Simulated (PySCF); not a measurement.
**Computed NMR parameters against published values**

Molfile (atoms numbered from 1):
```
C7H7N
     RDKit          3D

 15 15  0  0  0  0  0  0  0  0999 V2000
    2.7991    0.1159    0.4348 C   0  0  0  0  0  0  0  0  0  0  0  0
    1.7716   -0.6663    0.1217 C   0  0  0  0  0  0  0  0  0  0  0  0
    0.3841   -0.2076    0.0130 C   0  0  0  0  0  0  0  0  0  0  0  0
   -0.6223   -1.1131   -0.3218 C   0  0  0  0  0  0  0  0  0  0  0  0
   -1.9291   -0.6691   -0.4215 C   0  0  0  0  0  0  0  0  0  0  0  0
   -2.1960    0.6677   -0.1842 C   0  0  0  0  0  0  0  0  0  0  0  0
   -1.1290    1.4963    0.1430 C   0  0  0  0  0  0  0  0  0  0  0  0
    0.1231    1.0840    0.2415 N   0  0  0  0  0  0  0  0  0  0  0  0
    2.6480    1.1708    0.6313 H   0  0  0  0  0  0  0  0  0  0  0  0
    3.8045   -0.2812    0.5010 H   0  0  0  0  0  0  0  0  0  0  0  0
    1.9332   -1.7231   -0.0728 H   0  0  0  0  0  0  0  0  0  0  0  0
   -0.3728   -2.1526   -0.5011 H   0  0  0  0  0  0  0  0  0  0  0  0
   -2.7260   -1.3570   -0.6805 H   0  0  0  0  0  0  0  0  0  0  0  0
   -3.2010    1.0659   -0.2481 H   0  0  0  0  0  0  0  0  0  0  0  0
   -1.2997    2.5525    0.3357 H   0  0  0  0  0  0  0  0  0  0  0  0
  1  2  2  0
  2  3  1  0
  3  4  2  0
  4  5  1  0
  5  6  2  0
  6  7  1  0
  7  8  2  0
  8  3  1  0
  1  9  1  0
  1 10  1  0
  2 11  1  0
  4 12  1  0
  5 13  1  0
  6 14  1  0
  7 15  1  0
M  END
```

[PySCF: NMR shieldings at B97-2/pcSseg-2/GIAO; PBE0-D3(BJ)/def2-TZVP structure; one computed conformer; no relativistic terms; no solvent]

Reference values: measured (solution, not stated per compound (mostly CDCl3 or CCl4); Pretsch, Buehlmann, Badertscher, Structure Determination of Organic Compounds, 4th ed. (2009)).
```json
{"atoms": "H11", "quantity": "δ 1H", "reference": "6.84", "computed": "7.01", "computed, scaled": "6.73"}
{"atoms": "H9", "quantity": "δ 1H", "reference": "6.22", "computed": "7.28", "computed, scaled": "6.98"}
{"atoms": "H10", "quantity": "δ 1H", "reference": "5.45", "computed": "5.72", "computed, scaled": "5.51"}
```

Reference values: estimated from measurements, as parent shift plus tabulated substituent increment (solution, not stated per compound (mostly CDCl3 or CCl4); Pretsch, Buehlmann, Badertscher, Structure Determination of Organic Compounds, 4th ed. (2009)).
```json
{"atoms": "C3", "quantity": "δ 13C", "reference": "155.7", "computed": "163.5", "computed, scaled": "155.8"}
{"atoms": "C7", "quantity": "δ 13C", "reference": "149.5", "computed": "157.6", "computed, scaled": "150.1"}
{"atoms": "C5", "quantity": "δ 13C", "reference": "137.0", "computed": "142.9", "computed, scaled": "135.9"}
{"atoms": "C4", "quantity": "δ 13C", "reference": "122.4", "computed": "129.0", "computed, scaled": "122.5"}
{"atoms": "C6", "quantity": "δ 13C", "reference": "121.2", "computed": "127.5", "computed, scaled": "121.0"}
{"atoms": "H15", "quantity": "δ 1H", "reference": "8.47", "computed": "8.88", "computed, scaled": "8.49"}
{"atoms": "H13", "quantity": "δ 1H", "reference": "7.48", "computed": "7.78", "computed, scaled": "7.46"}
{"atoms": "H12", "quantity": "δ 1H", "reference": "7.18", "computed": "7.17", "computed, scaled": "6.88"}
{"atoms": "H14", "quantity": "δ 1H", "reference": "7.02", "computed": "7.22", "computed, scaled": "6.93"}
```

Computed shifts are σ(ref) − σ with the named reference compound (TMS for H and C) calculated as an isolated molecule at the same level. The measured values may be among those fitted. Empirical linear scaling, fitted to shifts measured mostly in CDCl3 for H and C (δ vs TMS): 13C (scatter 2.0 ppm rms, 2.1 ppm with the 3 outliers that the fit left out); 1H (scatter 0.14 ppm rms, 0.16 ppm with the 5 outliers that the fit left out). A few per cent of atoms miss by over 2 rms, more outside the fitted compound classes.

**Question.** How far are the unscaled 1H shifts from the references?

**Answer.** Mean signed difference +0.34 ppm, mean absolute 0.35 ppm over 7 comparisons; the largest is +1.06 ppm at H9 (hydrogen on a terminal =CH2 carbon).

**Question.** How far are the unscaled 13C shifts from the references?

**Answer.** Mean signed difference +6.94 ppm, mean absolute 6.94 ppm over 5 comparisons; the largest is +8.1 ppm at C7 (aromatic CH next to a ring nitrogen).

Timing: the B97-2/pcSseg-2 NMR shielding run behind this (15 atoms in its input) needed 24 s on 2 threads of AMD EPYC 9B45, with a peak memory of 2.3 GiB. The host was shared with other jobs, which can slow a run.
